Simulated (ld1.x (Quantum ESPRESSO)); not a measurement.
Debugging a pseudopotential input (U, ld1.x (Quantum ESPRESSO) 7.5)

Command:

```bash
ld1.x < U.in > U.out
```

Input:

```
&input
   title='U', zed=92., rel=1, dft='PBESOL', iswitch=3,
   config='[Rn] 5f3 6d1 7s1.75 7p0',
   nld=4, rlderiv=4.40, eminld=-6.0, emaxld=5.0, deld=0.02
 /
 &inputp
   pseudotype=3, tm=.true., lloc=-1, rcloc=3.85,
   nlcc=.true., rcore=1.30,
   which_augfun='PSQ', rmatch_augfun=1.20,
   file_pseudopw='U.UPF', file_wfcaegen='ae.wfc', file_wfcncgen='nc.wfc', file_beta='beta', file_chi='chi', file_wfcusgen='us.wfc'
 /
7
6S  1  0   2.00   0.00  2.15  2.35  0.0
7S  2  0   1.75   0.00  2.15  2.35  0.0
6P  2  1   6.00   0.00  2.40  2.80  0.0
7P  3  1   0.00   0.00  2.40  2.80  0.0
6D  3  2   1.00   0.00  3.35  4.05  0.0
6D  3  2   0.00   2.40  3.35  4.05  0.0
5F  4  3   3.00   0.00  1.10  1.50  0.0
5F  4  3   0.00   2.55  1.10  1.50  0.0
 &test
   configts(1)='5f3 6s2 6p6 6d1 7s1.75 7p0'
 /
```

This is an input that runs to its end, with one change: count of waves off by -1.

Question: How does the run end?

Answer: The program runs through. The occupied levels of the test differ from the all-electron ones by at most 0.00003 Ry (unchanged input: 0.00003 Ry). Messages: US requires at least two energies per channel 5F.

```

     Etot =  -55944.366139 Ry,  -27972.183070 Ha, -761161.877650 eV
     Etotps =  -114.728014 Ry,     -57.364007 Ha,   -1560.954151 eV

     Ekin =      41.931442 Ry,      20.965721 Ha,     570.506335 eV
     Encl =    -179.067979 Ry,     -89.533989 Ha,   -2436.343967 eV
     Ehrt =      85.992766 Ry,      42.996383 Ha,    1169.991179 eV
     Ecxc =     -26.424296 Ry,     -13.212148 Ha,    -359.520862 eV
     (Ecc =     -11.185562 Ry,      -5.592781 Ha,    -152.187322 eV)
     Epseu=     -37.159947 Ry,     -18.579974 Ha,    -505.586837 eV

     ---------------------- End of pseudopotential test ----------------------
```

Run times: of two timed runs behind this, the shorter needed 1.3 s of wall time and the longer 3.2 s, on one thread (processor not recorded).
